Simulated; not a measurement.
Species: No VII. Configuration: [Rn] 5f10. Calculated with a radial shooting solver on a logarithmic mesh with Libxc functionals: Dirac Kohn-Sham, PBE, spin-unpolarised, spherical densities, finite nucleus; open shells fill j = l - 1/2 first; Fermi nuclear charge, rms radius 5.9 fm (estimated from 0.836 A^(1/3) + 0.57 fm).

Normalised radial functions P(r) = r R(r) (large component), r in bohr:

r	5d5/2	6p1/2
0.001886	0.0002	0.0387
0.002536	0.0004	0.0503
0.003409	0.0008	0.0657
0.004583	0.0019	0.0860
0.006212	0.0044	0.1128
0.008351	0.0097	0.1446
0.01123	0.0207	0.1793
0.0151	0.0431	0.2094
0.0203	0.0858	0.2196
0.02751	0.1634	0.1851
0.03698	0.2813	0.0840
0.04972	0.4310	-0.0820
0.06685	0.5554	-0.2509
0.0906	0.5297	-0.2881
0.1218	0.2217	-0.0762
0.1638	-0.3320	0.2792
0.2202	-0.7714	0.4027
0.2984	-0.5768	0.0060
0.4012	0.2984	-0.5246
0.5394	1.1808	-0.4637
0.7252	1.3537	0.2876
0.9828	0.8680	0.9885
1.321	0.3435	1.0134
1.777	0.0797	0.5836
2.388	0.0096	0.1930
3.237	0.0004	0.0311
4.352	0.0000	0.0022
5.851	0.0000	0.0000

5d5/2: eigenvalue -229.48 eV, 2 radial nodes at r = 0.138, 0.368 bohr, <r> = 0.720 bohr, 90 % of the charge inside 1.04 bohr. 6p1/2: eigenvalue -118.22 eV, 4 radial nodes at r = 0.0434, 0.130, 0.299, 0.657 bohr, <r> = 1.24 bohr, 90 % of the charge inside 1.77 bohr.

Cost: the calculation behind this took 0.22 s (wall time) on one thread (processor not recorded).
